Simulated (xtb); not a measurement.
Input for xtb:
```
$ xtb mol.xyz --gfn 2 --uhf 1 --opt --json

# file mol.xyz
5

C     -0.99847878     0.47837173     0.14183486
S      0.47837842    -0.29145952    -0.05870133
H     -1.88211676    -0.16548560     0.03088181
H     -1.09923267     1.50210201     0.00751230
H      1.27178582     0.76660455     0.11552707
```

What does this run give for the dipole moment, total energy at the end of the optimisation?


The dipole moment is 1.45 D and the total energy at the end of the optimisation comes out as -6.8284 Eh.
